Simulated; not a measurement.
The numbers below are computed, except where a source is named.
Rf II, configuration [Rn] 5f14 6d1 7s1 6f1 (not the ground configuration). Level of theory: Dirac Kohn-Sham, BLYP, spin-unpolarised, spherical densities, finite nucleus; open shells are shared between the two j in proportion to 2j + 1; Fermi nuclear charge, rms radius 5.95 fm (estimated from 0.836 A^(1/3) + 0.57 fm) (a radial shooting solver on a logarithmic mesh with Libxc functionals).

Unscreened Slater integrals over Kohn-Sham orbitals (eV). Large and small components are both included.

F0(6f7/2,6f7/2): 3.0397
F2(6f7/2,6f7/2): 1.6092
F4(6f7/2,6f7/2): 1.0519
F6(6f7/2,6f7/2): 0.77044
F0(6f7/2,6f5/2): 3.0473
F2(6f7/2,6f5/2): 1.6111
F4(6f7/2,6f5/2): 1.0525
G2(6f7/2,6f5/2): 1.6110
G4(6f7/2,6f5/2): 1.0525
G6(6f7/2,6f5/2): 0.77073
F0(6f7/2,6d5/2): 3.8905
F2(6f7/2,6d5/2): 0.74638
F4(6f7/2,6d5/2): 0.30587
G1(6f7/2,6d5/2): 0.38240
G3(6f7/2,6d5/2): 0.23012
G5(6f7/2,6d5/2): 0.16081
F0(6f7/2,6d3/2): 3.8973
F2(6f7/2,6d3/2): 0.68040
G3(6f7/2,6d3/2): 0.18831
G5(6f7/2,6d3/2): 0.13200
F0(6f5/2,6f5/2): 3.0550
F2(6f5/2,6f5/2): 1.6131
F4(6f5/2,6f5/2): 1.0533
F0(6f5/2,6d5/2): 3.9149
F2(6f5/2,6d5/2): 0.76204
F4(6f5/2,6d5/2): 0.31562
G1(6f5/2,6d5/2): 0.40436
G3(6f5/2,6d5/2): 0.24198
G5(6f5/2,6d5/2): 0.16871
F0(6f5/2,6d3/2): 3.9220
F2(6f5/2,6d3/2): 0.69529
G1(6f5/2,6d3/2): 0.33061
G3(6f5/2,6d3/2): 0.19909
F0(6d5/2,6d5/2): 10.373
F2(6d5/2,6d5/2): 5.4450
F4(6d5/2,6d5/2): 3.5918
F0(6d5/2,6d3/2): 10.684
F2(6d5/2,6d3/2): 5.5925
G2(6d5/2,6d3/2): 5.5735
G4(6d5/2,6d3/2): 3.6795
F0(6d3/2,6d3/2): 11.029
F2(6d3/2,6d3/2): 5.7905

The calculation behind this took 0.21 s (wall time) on one thread (processor not recorded).
